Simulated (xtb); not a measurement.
xtb input (GFN2-xTB):

```bash
xtb mol.xyz --gfn 2 --ohess tight --chrg 1 --uhf 0
```
mol.xyz:
```
2

Ba    -0.73501264    -0.74673467    -0.78027770
Cl     0.78612600     0.73048425     0.75096984
```

Output:

```
           -------------------------------------------------
          |                Calculation Setup                |
           -------------------------------------------------

           -------------------------------------------------
          |                 G F N 2 - x T B                 |
           -------------------------------------------------

        Reference                      10.1021/acs.jctc.8b01176
      * Hamiltonian:
        H0-scaling (s, p, d)           1.850000    2.230000    2.230000
        zeta-weighting                 0.500000
      * Dispersion:
        s8                             2.700000
        a1                             0.520000
        a2                             5.000000
        s9                             5.000000
      * Repulsion:
        kExp                           1.500000    1.000000
        rExp                           1.000000
      * Coulomb:
        alpha                          2.000000
        third order                    shell-resolved
        anisotropic                    true
        a3                             3.000000
        a5                             4.000000
        cn-shift                       1.200000
        cn-exp                         4.000000
        max-rad                        5.000000

          ...................................................
          :                      SETUP                      :
          :.................................................:
          :  # basis functions                  20          :
          :  # atomic orbitals                  18          :
          :  # shells                            6          :
          :  # electrons                         8          :
          :  max. iterations                   250          :
          :  Hamiltonian                  GFN2-xTB          :
          :  restarted?                      false          :
          :  GBSA solvation                  false          :
          :  PC potential                    false          :
          :  electronic temp.          300.0000000     K    :
          :  accuracy                    1.0000000          :
          :  -> integral cutoff          0.2500000E+02      :
          :  -> integral neglect         0.1000000E-07      :
          :  -> SCF convergence          0.1000000E-05 Eh   :
          :  -> wf. convergence          0.1000000E-03 e    :
          :  Broyden damping             0.4000000          :
          :  net charge                          1          :
          :  unpaired electrons                  0          :
          ...................................................

 iter      E             dE          RMSdq      gap      omega  full diag
   1      3.6546795  0.365468E+01  0.152E+02    2.82       0.0  T
   2     -4.0085851 -0.766326E+01  0.554E+01   17.93       1.0  T
   3     -4.0954712 -0.868861E-01  0.476E+01   13.76       1.0  T
   4     -4.3737585 -0.278287E+00  0.445E+01    3.11       1.0  T
   5     -4.1329151  0.240843E+00  0.368E+01   10.32       1.0  T
   6      2.1537851  0.628670E+01  0.170E+02    1.84       1.0  T
[...]
Writing topology from bond orders to xtbtopo.mol

molecular dipole:
                 x           y           z       tot (Debye)
 q only:       -0.916      -0.952      -0.998
   full:       -1.166      -1.194      -1.250       5.300
molecular quadrupole (traceless):
                xx          xy          yy          xz          yz          zz
 q only:       -0.086       3.032      -0.087       3.159       3.161       0.174
Molecule has the following symmetry elements: (Cinf) (sigma)
It seems to be the Cinfv point group
  q+dip:       -0.090       5.116      -0.166       5.323       5.286       0.256
   full:       -0.106       4.057      -0.120       4.226       4.220       0.226

           -------------------------------------------------
          |                Geometry Summary                 |
           -------------------------------------------------

      molecular mass/u    :      172.7798292
   center of mass at/Å    :       -0.4280478      -0.4486275      -0.4712666
  moments of inertia/u·Å² :       -0.8941747E-14   0.1972187E+03   0.1972187E+03
rotational constants/cm⁻¹ :       -0.1885273E+16   0.8547684E-01   0.8547684E-01

 * 1 selected distances

     #   Z          #   Z                                           value/Å
     0   0          0   0                                         0.0000000 (max)

 * 0 distinct bonds (by element types)

   Z      Z             #   av. dist./Å        max./Å        min./Å

           -------------------------------------------------
          |               Frequency Printout                |
           -------------------------------------------------
 vibrational frequencies (cm⁻¹)
eigval :        0.00     0.00     0.00     0.00     0.00   201.35
 reduced masses (amu)
   1:116.42   2:116.42   3:116.42   4: 56.36   5: 56.36   6: 56.36
 IR intensities (km·mol⁻¹)
   1:  5.64   2:  5.64   3:  5.64   4:  0.54   5:  0.54   6:  4.15
 Raman intensities (Ä⁴*amu⁻¹)
   1:  0.00   2:  0.00   3:  0.00   4:  0.00   5:  0.00   6:  0.00
 output can be read by thermo (or use thermo option).
 writing <g98.out> molden fake output.
 recommended (thermochemical) frequency scaling factor: 1.0
           -------------------------------------------------
          |             Thermodynamic Functions             |
           -------------------------------------------------

cin symmetry found (for desy threshold:  0.10E+00) used in thermo

          ...................................................
          :                      SETUP                      :
          :.................................................:
          :  # frequencies                           1      :
          :  # imaginary freq.                       0      :
          :  linear?                              true      :
          :  only rotor calc.                    false      :
          :  symmetry                              cin      :
          :  rotational number                       1      :
          :  scaling factor                  1.0000000      :
          :  rotor cutoff                   50.0000000 cm⁻¹ :
          :  imag. cutoff                  -20.0000000 cm⁻¹ :
          :.................................................:

    mode    ω/cm⁻¹     T·S(HO)/kcal·mol⁻¹    T·S(FR)/kcal·mol⁻¹   T·S(vib)
   ------------------------------------------------------------------------
       1    201.35    -0.63230 ( 99.62%)    -0.64369 (  0.38%)    -0.63234
   ------------------------------------------------------------------------

   temp. (K)  partition function   enthalpy   heat capacity  entropy
                                   cal/mol     cal/K/mol   cal/K/mol   J/K/mol
 298.15  VIB   1.61                  350.548      1.835      2.121
         ROT  0.242E+04              592.502      1.987     17.475
         INT  0.390E+04              943.050      3.822     19.596
         TR   0.220E+28             1481.254      4.968     41.329
         TOT                        2424.3038     8.7902    60.9248   254.9094

       T/K    H(0)-H(T)+PV         H(T)/Eh          T*S/Eh         G(T)/Eh
   ------------------------------------------------------------------------
    298.15    0.386337E-02    0.432208E-02    0.289473E-01   -0.246253E-01
   ------------------------------------------------------------------------

         :::::::::::::::::::::::::::::::::::::::::::::::::::::
         ::                  THERMODYNAMIC                  ::
         :::::::::::::::::::::::::::::::::::::::::::::::::::::
         :: total free energy          -4.645020936529 Eh   ::
Note: The following floating-point exceptions are signalling: IEEE_UNDERFLOW_FLAG IEEE_DENORMAL
normal termination of xtb
         ::.................................................::
         :: total energy               -4.620395668317 Eh   ::
         :: zero point energy           0.000458706023 Eh   ::
         :: G(RRHO) w/o ZPVE           -0.025083974236 Eh   ::
         :: G(RRHO) contrib.           -0.024625268212 Eh   ::
         :::::::::::::::::::::::::::::::::::::::::::::::::::::

optimized geometry written to: xtbopt.xyz

           -------------------------------------------------
          | TOTAL ENERGY               -4.620395668317 Eh   |
          | TOTAL ENTHALPY             -4.616073588316 Eh   |
          | TOTAL FREE ENERGY          -4.645020936529 Eh   |
          | GRADIENT NORM               0.000000057107 Eh/α |
          | HOMO-LUMO GAP               1.259459721053 eV   |
           -------------------------------------------------

------------------------------------------------------------------------
------------------------------------------------------------------------
 total:
 SCF:
 ANC optimizer:
 analytical hessian:
```
